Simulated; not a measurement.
Values are calculated unless marked as measured or tabulated.
No50+, 52 electrons, occupied as [Kr] 4d10 4f6.

Code: a radial shooting solver on a logarithmic mesh with Libxc functionals. Model: scalar-relativistic Kohn-Sham, PBE, spin-unpolarised, spherical densities, point nucleus.

Energy parts (Ry):
total: -69891.9675
kinetic: 87740.0920
electron-nucleus: -172501.2833
Hartree: 15819.3417
exchange-correlation: -950.1179

Orbitals (lengths in bohr, moments of r in powers of bohr; r(90%) holds 90 % of the orbital's charge):
| orbital | occ. | eigenvalue (Ry) | r(90%) | <1/r> | <r> |
|---|---|---|---|---|---|
| 1s | 2 | -11230.33 | 0.0217 | 151.4 | 0.01157 |
| 2s | 2 | -2324.351 | 0.0763 | 35.69 | 0.04855 |
| 2p | 6 | -1878.835 | 0.0770 | 27.63 | 0.04690 |
| 3s | 2 | -727.8692 | 0.184 | 13.02 | 0.1253 |
| 3p | 6 | -606.6926 | 0.197 | 10.82 | 0.1320 |
| 3d | 10 | -520.3519 | 0.186 | 9.891 | 0.1207 |
| 4s | 2 | -305.2060 | 0.370 | 5.941 | 0.2602 |
| 4p | 6 | -263.5403 | 0.402 | 5.113 | 0.2809 |
| 4d | 10 | -229.7304 | 0.414 | 4.681 | 0.2835 |
| 4f | 6 | -198.8062 | 0.393 | 4.390 | 0.2629 |

The highest occupied level is 4f at -2704.9 eV. The density falls to 0.001 e/bohr^3 at r = 0.85 bohr. For comparison, the ionisation energy in NIST's Atomic Spectra Database is 2680 eV (theoretical). In exact Kohn-Sham theory the highest level is minus the ionisation energy, but local and semilocal functionals leave it too shallow, through self-interaction and a potential that decays too fast; potentials with the right tail come closer. Summed over all electrons, <r^2> = 2.430 bohr^2, which gives a Langevin (diamagnetic) susceptibility term of -1.92 x 10^-6 cm^3/mol.

Beside tabulated values, note that spin-unpolarised runs miss the spin-polarisation part of the exchange energy of open shells, and scalar-relativistic runs lack spin-orbit coupling.

Timing: the run behind this needed 0.12 s of wall time on one thread (processor not recorded).
